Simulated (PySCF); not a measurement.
Compound: 2,3-difluoropyridine, C5H3F2N.
Numbering: `[F:1][c:2]1[cH:3][cH:4][cH:5][n:6][c:7]1[F:8]`

Structure used (PBE0-D3(BJ)/def2-TZVP), in Å, numbered top down from 1:
```xyz
11
C5H3F2N angstrom
F      1.021    2.106    1.041
C      0.523    0.981    0.538
C     -0.372    1.004   -0.505
C     -0.854   -0.208   -0.984
C     -0.411   -1.375   -0.391
N      0.458   -1.388    0.619
C      0.904   -0.250    1.062
F      1.766   -0.273    2.068
H     -0.678    1.955   -0.924
H     -1.560   -0.239   -1.804
H     -0.761   -2.343   -0.733
```

NICS is the negative of the GIAO shielding at a point without a nucleus: at the ring centre (0) and 1 Å above and below it (1); zz is the component along the ring normal. Level: GIAO B97-2/pcSseg-2 (PySCF, non-relativistic, gas phase) on the PBE0-D3(BJ)/def2-TZVP geometry, one conformer.

Ring bond lengths (Å): C2–C3 1.375, C3–C4 1.390, C4–C5 1.382, C5–N6 1.333, N6–C7 1.299, C7–C2 1.392.

Q: What do the NICS probes read (ppm)?

A: 
```tsv
ring	type	NICS(0)	NICS(1), two faces	NICS(1)zz, two faces	rms pucker (Å)	centre to ring atoms, mean (Å)
C2–C3–C4–C5–N6–C7	6-membered ring with N; formal bonds all aromatic	-10.6	-10.2 / -10.2	-27.4 / -27.4	0.00	1.36
```

Q: What do they say, and how far can they be read as aromaticity?

A: 
- C2–C3–C4–C5–N6–C7: mean NICS(1)zz -27.4 ppm, shielded. The ring is flat and has no four-coordinate atom; by the NICS criterion it is aromatic.

Q: And the bond-length index? HOMA = 1 − mean of α(R − Ropt)² over the ring bonds, with Krygowski's 1993 parameters (CC: Ropt 1.388 Å, α 257.7 Å⁻²; CN: Ropt 1.334 Å, α 93.52 Å⁻²).

A: 
- C2–C3–C4–C5–N6–C7: HOMA 0.97; the largest term is that of N6–C7, α(R − Ropt)² = 0.11. The geometric and the magnetic index point the same way.

Q: Give the inner angles of the rings.

A: 
- C2–C3–C4–C5–N6–C7: C2 118.6°, C3 118.2°, C4 118.5°, C5 122.8°, N6 118.3°, C7 123.5°; sum 720.0° against 720° for a flat convex ring.

Q: How do the values depend on the level or the medium?

A: 
```
                               level  NICS(0), C2–C3–C4–C5–N6–C7  mean NICS(1)zz, C2–C3–C4–C5–N6–C7
                 B97-2/pcSseg-2, gas                       -10.6                              -27.4
                   KT3/pcSseg-2, gas                       -10.4                              -26.3
                  PBE0/pcSseg-2, gas                       -10.5                              -27.5
               wB97X-D/pcSseg-2, gas                       -10.3                              -27.6
   WP04/pcSseg-2, IEF-PCM chloroform                       -10.9                              -26.7
wB97X-D/pcSseg-2, IEF-PCM chloroform                       -10.3                              -27.6
```

The geometry is the same throughout; the continuum's cavity takes Bondi-type radii × 1.2.

Wall times with 11 atoms in the input: B97-2/pcSseg-2 NMR shielding, 79 s; WP04/pcSseg-2 NMR shielding, 80 s; PBE0/pcSseg-2 NMR shielding, 85 s; KT3/pcSseg-2 NMR shielding, 1.7 min; wB97X-D/pcSseg-2 NMR shielding (2 runs), 1.8 min each. They ran on one thread of Arm Neoverse N1. This isn't a like-for-like benchmark. The hosts were shared with other jobs.
